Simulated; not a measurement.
The aim was a calculation of C3H7O, charge -1, singlet, at a GFN2-xTB geometry (a state made from the parent by changing its charge) (a gas-phase anion, which may not be bound at this level) with HF/def2-SV(P).

The input:
Input:
```yaml
crystal:
  periodic: [false, false, false]
  atoms:
    - {symbol: C, position_ang: [-1.12756485, -0.86254640, -0.00779438]}
    - {symbol: C, position_ang: [-0.07437412, 0.29509857, -0.23654507]}
    - {symbol: C, position_ang: [1.33993498, -0.41286726, -0.22263065]}
    - {symbol: O, position_ang: [-0.18679928, 1.30115493, 0.57799842]}
    - {symbol: H, position_ang: [-0.98941245, -1.28728552, 0.98628130]}
    - {symbol: H, position_ang: [-1.02648925, -1.65506640, -0.75421189]}
    - {symbol: H, position_ang: [-2.13317199, -0.44792335, -0.06537123]}
    - {symbol: H, position_ang: [-0.22350034, 0.57876120, -1.35559147]}
    - {symbol: H, position_ang: [1.52767070, -0.82857028, 0.76712799]}
    - {symbol: H, position_ang: [1.39943842, -1.21296341, -0.96542862]}
    - {symbol: H, position_ang: [2.11188314, 0.32569888, -0.43497280]}
basis:
  gaussian:
    orbitals: def2-SV_P_.json
hamiltonian:
  xc: hf
total_charge: -1
accuracy: tight
```
The basis file holds def2-SV(P) in the JSON format of the Basis Set Exchange.

What the program printed (banner, timings and long lists left out):

```
Error: YAML parse error: error: line 21 column 1: unknown variant `tight`, expected one of low, medium, high
  --> <input>:21:1
   |
19 |   xc: hf
20 | total_charge: -1
21 | accuracy: tight
   | ^ unknown variant `tight`, expected one of low, medium, high
```

### Question
Diagnose this run.

### Answer
accuracy has a value that isn't offered. The program stops before any SCF cycle: `Error: YAML parse error: error: line 21 column 1: unknown variant 'tight', expected one of low, medium, high`. Mend: low, medium or high.
```diff
 total_charge: -1
-accuracy: tight
```
The mended run converges to -192.31217 Eh.
